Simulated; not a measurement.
The polonium ion Po38+, configuration [Kr] 4d10 (the NIST ground configuration). Method: scalar-relativistic Kohn-Sham, LDA (Slater exchange, VWN5 correlation), spin-polarised, spherical densities, finite nucleus; Fermi nuclear charge, rms radius 5.5628 fm; computed with a radial shooting solver on a logarithmic mesh with Libxc functionals.

Unscreened Slater integrals over Kohn-Sham orbitals (cm^-1). They are taken over the spin-up orbitals. Empty in this configuration: 5s.

\begin{tabular}{lr}
integral & value \\ \hline
F0(4d,4d) & 538420 \\
F2(4d,4d) & 274440 \\
F4(4d,4d) & 186710 \\
F0(4d,4p) & 538820 \\
F2(4d,4p) & 276210 \\
G1(4d,4p) & 344310 \\
G3(4d,4p) & 220210 \\
F0(4d,4s) & 550530 \\
G2(4d,4s) & 274860 \\
F0(4d,3d) & 692310 \\
F2(4d,3d) & 201060 \\
F4(4d,3d) & 100460 \\
G0(4d,3d) & 63253 \\
G2(4d,3d) & 80765 \\
G4(4d,3d) & 63716 \\
F0(4d,5s) & 376300 \\
G2(4d,5s) & 43607 \\
F0(4p,4p) & 540650 \\
F2(4p,4p) & 281720 \\
F0(4p,4s) & 552160 \\
G1(4p,4s) & 372050 \\
F0(4p,3d) & 687200 \\
F2(4p,3d) & 194030 \\
G1(4p,3d) & 62193 \\
G3(4p,3d) & 62886 \\
F0(4p,5s) & 376680 \\
G1(4p,5s) & 38616 \\
F0(4s,4s) & 564940 \\
F0(4s,3d) & 709480 \\
G2(4s,3d) & 66465 \\
F0(4s,5s) & 380220 \\
G0(4s,5s) & 28322 \\
F0(3d,3d) & 1291100 \\
F2(3d,3d) & 659770 \\
F4(3d,3d) & 424930 \\
F0(3d,5s) & 429020 \\
G2(3d,5s) & 20932 \\
F0(5s,5s) & 317250 \\
\end{tabular}

The calculation behind this took 0.18 s of wall time on one thread (processor not recorded).
